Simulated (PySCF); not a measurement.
## H$_{4}$BOSi (charge -1, multiplicity 1)

All values below come from CAM-B3LYP-D3(BJ)/def2-TZVPD in PySCF. In this run the bonds changed from the drawn structure B[SiH2][O-].

The HOMO is -1.76 eV and the vertical detachment energy (Delta-SCF) is 2.59 eV. The total energy is -10668.01 eV. The cost is roughly 60 core-seconds.

```xyz
7

B      0.9965     0.4357    -0.0730
Si    -0.7154    -0.5978     0.1389
O     -0.3373     0.9848    -0.3166
H      1.6977     0.1914    -1.0374
H      1.5835     0.7876     0.9336
H     -1.6789    -0.5626     1.2972
H     -1.5461    -1.2392    -0.9427
```
Charge -1, spin multiplicity 1.
